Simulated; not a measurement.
Born–Oppenheimer molecular dynamics of BClH$_{5}$OP (9 atoms, charge 0, multiplicity 1). It starts at the highest image of a converged band. Of that band: The profile has 2 maxima (images 3, 5) with wells between them (image 4): this band takes more than one step, which may be the mechanism or a detour left from its start path. Neighbouring images differ by up to 1.9 eV, so the band resolves the path poorly. A vibrational analysis at the climbing image gives one clearly imaginary mode, 817i cm⁻¹: a first-order saddle point.

Level of theory: RKS B3LYP/def2-SVP.

| Item | Value |
| --- | --- |
| ensemble | NVE (velocity Verlet) |
| time step | 0.5 fs |
| steps asked | 200 |
| starting velocities drawn for | 300 K |
| seed | 11423 |

First frame:

```xyz
9
Properties=species:S:1:pos:R:3
B -0.016 0.242 0.091
Cl -0.158 -0.610 2.153
H 1.161 0.243 -0.128
O -0.880 -0.417 -0.723
H -1.812 -0.408 -0.478
P -0.503 2.275 0.430
H -1.732 2.319 1.157
H 0.319 2.696 1.513
H -0.410 0.818 1.427
```

(1) What does the run give?

(2) What happens to the structure?

(3) How do temperature and energy run in time?

Answers

(1) All steps were run.

- steps done: 200
- time covered: 100 fs
- mean temperature over the second half: 2067 K
- spread of the potential energy over the second half: 10.0 meV per atom
- mean potential energy of the second half above the start: -177.6 meV per atom

The conserved energy stayed within 0.13 meV per atom of its start (net change -0.041 meV per atom), so the integration is sound. The kinetic energy rose, since the run started high on the potential surface and went downhill. It ends in pieces (BClH2O + H3P), so much of that is their flight and rotation, not heat. A run of 0.1 ps of so small a system gives no equilibrium averages. The orbitals stay closed-shell, which can raise the energy where a bond breaks towards radicals; this wasn't checked here.

(2) Between its relaxed ends the band would form B1–P6, Cl2–H9 and break B1–Cl2, P6–H9. These pairs go: B1–P6 2.12 → 5.16 Å, Cl2–H9 1.62 → 6.32 Å, B1–Cl2 2.24 → 1.78 Å, P6–H9 1.77 → 1.47 Å. In the last frame they stand as before the step (other bonds may differ from the relaxed reactants and products). It ends as BClH2O + H3P. Pairs count as bonded within 1.25 times the sum of covalent radii (0.12 Å more for H–H). Another seed would give other details.

(3) 
| time (fs) | T (K) | potential energy less start (eV) | conserved less start (meV/atom) |
| --- | --- | --- | --- |
| 0 | 300 | 0.000 | 0.00 |
| 3 | 212 | 0.080 | 0.08 |
| 6 | 200 | 0.091 | 0.06 |
| 9 | 189 | 0.101 | 0.06 |
| 12 | 232 | 0.062 | 0.07 |
| 15 | 347 | -0.042 | 0.04 |
| 18 | 386 | -0.078 | 0.08 |
| 21 | 572 | -0.246 | 0.06 |
| 24 | 843 | -0.490 | 0.07 |
| 27 | 1163 | -0.780 | 0.03 |
| 30 | 1421 | -1.014 | 0.00 |
| 33 | 1489 | -1.075 | 0.02 |
| 36 | 1500 | -1.086 | 0.02 |
| 39 | 1533 | -1.115 | 0.05 |
| 42 | 1655 | -1.226 | 0.01 |
| 45 | 1712 | -1.277 | 0.02 |
| 48 | 1753 | -1.314 | 0.07 |
| 51 | 1932 | -1.477 | -0.03 |
| 54 | 1925 | -1.469 | 0.08 |
| 57 | 2052 | -1.585 | 0.01 |
| 60 | 2135 | -1.660 | 0.01 |
| 63 | 2165 | -1.688 | -0.01 |
| 66 | 2044 | -1.578 | 0.00 |
| 69 | 1902 | -1.448 | 0.10 |
| 72 | 2105 | -1.633 | -0.01 |
| 75 | 2225 | -1.742 | -0.01 |
| 78 | 2208 | -1.726 | -0.02 |
| 81 | 1996 | -1.534 | 0.08 |
| 84 | 1954 | -1.496 | 0.04 |
| 87 | 2020 | -1.556 | 0.02 |
| 90 | 2069 | -1.600 | 0.04 |
| 93 | 2124 | -1.650 | -0.01 |
| 96 | 2091 | -1.620 | 0.07 |
| 99 | 2201 | -1.720 | -0.04 |

The run took 4.8 min on 2 threads of Intel(R) Xeon(R) Platinum 8488C (Sapphire Rapids) (shared host), peak memory 0.19 GiB.
